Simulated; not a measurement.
Program: an electronic-structure code.

The input (input.yaml):

```yaml
crystal:
  lattice:
    - [9.864, 0.0, 0.0]
    - [-4.932, 8.542475, 0.0]
    - [0.0, 0.0, 12.0]
  atoms:
    - { symbol: C, position: [0.0, 0.0, 0.0833333] }
    - { symbol: C, position: [0.1666667, 0.0833333, 0.0833333] }
    - { symbol: C, position: [0.0, 0.25, 0.0833333] }
    - { symbol: C, position: [0.1666667, 0.3333333, 0.0833333] }
    - { symbol: C, position: [0.0, 0.5, 0.0833333] }
    - { symbol: C, position: [0.1666667, 0.5833333, 0.0833333] }
    - { symbol: C, position: [0.0, 0.75, 0.0833333] }
    - { symbol: C, position: [0.1666667, 0.8333333, 0.0833333] }
    - { symbol: C, position: [0.25, 0.0, 0.0833333] }
    - { symbol: C, position: [0.4166667, 0.0833333, 0.0833333] }
    - { symbol: C, position: [0.25, 0.25, 0.0833333] }
    - { symbol: C, position: [0.4166667, 0.3333333, 0.0833333] }
    - { symbol: C, position: [0.25, 0.5, 0.0833333] }
    - { symbol: C, position: [0.4166667, 0.5833333, 0.0833333] }
    - { symbol: C, position: [0.25, 0.75, 0.0833333] }
    - { symbol: C, position: [0.4166667, 0.8333333, 0.0833333] }
    - { symbol: C, position: [0.5, 0.0, 0.0833333] }
    - { symbol: C, position: [0.6666667, 0.0833333, 0.0833333] }
    - { symbol: C, position: [0.5, 0.25, 0.0833333] }
    - { symbol: C, position: [0.6666667, 0.3333333, 0.0833333] }
    - { symbol: C, position: [0.5, 0.5, 0.0833333] }
    - { symbol: C, position: [0.6666667, 0.5833333, 0.0833333] }
    - { symbol: C, position: [0.5, 0.75, 0.0833333] }
    - { symbol: C, position: [0.6666667, 0.8333333, 0.0833333] }
    - { symbol: C, position: [0.75, 0.0, 0.0833333] }
    - { symbol: C, position: [0.9166667, 0.0833333, 0.0833333] }
    - { symbol: C, position: [0.75, 0.25, 0.0833333] }
    - { symbol: C, position: [0.9166667, 0.3333333, 0.0833333] }
    - { symbol: C, position: [0.75, 0.5, 0.0833333] }
    - { symbol: C, position: [0.9166667, 0.5833333, 0.0833333] }
    - { symbol: C, position: [0.75, 0.75, 0.0833333] }
    - { symbol: C, position: [0.9166667, 0.8333333, 0.0833333] }
    - { symbol: Al, position: [0.7610926, 0.7535567, 0.25] }
magnetization:
  spin_polarized: true
basis:
  ecutwfc: 420.0
kpoints:
  mp_grid: { grid: [2, 2, 1] }
hamiltonian:
  xc: pbe
scf:
  occupations: { method: gaussian, width: 0.02 }
  lower_state_search: "off"
  max_iter: 59
neb:
  images: 3
  f_tol: 0.05
  max_iterations: 8
  order_check: false
  final_atoms:
    - { symbol: C, position: [0.0, 0.0, 0.0833333333] }
    - { symbol: C, position: [0.1666666646, 0.0833333293, 0.0833333333] }
    - { symbol: C, position: [-6.1e-09, 0.2499999878, 0.0833333333] }
    - { symbol: C, position: [0.1666666585, 0.3333333171, 0.0833333333] }
    - { symbol: C, position: [-1.22e-08, 0.4999999756, 0.0833333333] }
    - { symbol: C, position: [0.1666666524, 0.5833333049, 0.0833333333] }
    - { symbol: C, position: [-1.83e-08, 0.7499999634, 0.0833333333] }
    - { symbol: C, position: [0.1666666463, 0.8333332926, 0.0833333333] }
    - { symbol: C, position: [0.25, 0.0, 0.0833333333] }
    - { symbol: C, position: [0.4166666646, 0.0833333293, 0.0833333333] }
    - { symbol: C, position: [0.2499999939, 0.2499999878, 0.0833333333] }
    - { symbol: C, position: [0.4166666585, 0.3333333171, 0.0833333333] }
    - { symbol: C, position: [0.2499999878, 0.4999999756, 0.0833333333] }
    - { symbol: C, position: [0.4166666524, 0.5833333049, 0.0833333333] }
    - { symbol: C, position: [0.2499999817, 0.7499999634, 0.0833333333] }
    - { symbol: C, position: [0.4166666463, 0.8333332926, 0.0833333333] }
    - { symbol: C, position: [0.5, 0.0, 0.0833333333] }
    - { symbol: C, position: [0.6666666646, 0.0833333293, 0.0833333333] }
    - { symbol: C, position: [0.4999999939, 0.2499999878, 0.0833333333] }
    - { symbol: C, position: [0.6666666585, 0.3333333171, 0.0833333333] }
    - { symbol: C, position: [0.4999999878, 0.4999999756, 0.0833333333] }
    - { symbol: C, position: [0.6666666524, 0.5833333049, 0.0833333333] }
    - { symbol: C, position: [0.4999999817, 0.7499999634, 0.0833333333] }
    - { symbol: C, position: [0.6666666463, 0.8333332926, 0.0833333333] }
    - { symbol: C, position: [0.75, 0.0, 0.0833333333] }
    - { symbol: C, position: [0.9166666646, 0.0833333293, 0.0833333333] }
    - { symbol: C, position: [0.7499999939, 0.2499999878, 0.0833333333] }
    - { symbol: C, position: [0.9166666585, 0.3333333171, 0.0833333333] }
    - { symbol: C, position: [0.7499999878, 0.4999999756, 0.0833333333] }
    - { symbol: C, position: [0.9166666524, 0.5833333049, 0.0833333333] }
    - { symbol: C, position: [0.7499999817, 0.7499999634, 0.0833333333] }
    - { symbol: C, position: [0.9166666463, 0.8333332926, 0.0833333333] }
    - { symbol: Al, position: [1.0110925948, 0.7535566964, 0.25] }
  optimiser: bfgs
```

Run as:

```bash
$ dft run input.yaml --threads 4 --pin off --max-ram 10240MiB --backend cpu --events-out ev --progress --plain --runs-dir out
```

Problem. Does this input run?

Solution. The input was rejected before any iteration.

```
Error: YAML parse error: error: line 91 column 14: unknown variant `bfgs`, expected one of quadratic_models, fire, lbfgs
  --> <input>:91:14
   |
89 |     - { symbol: C, position: [0.9166666463, 0.8333332926, 0.0833333333] }
90 |     - { symbol: Al, position: [1.0110925948, 0.7535566964, 0.25] }
91 |   optimiser: bfgs
   |              ^ unknown variant `bfgs`, expected one of quadratic_models, fire, lbfgs
92 | checkpoint: { write: ck, compress: false, write_wavefunctions: false, write_ev…
```

Run time: the PBE path search behind this (33 atoms in its input) lasted 0.03 s of wall time on 4 threads of Arm Neoverse V2. The host was shared, and the program was a development build.
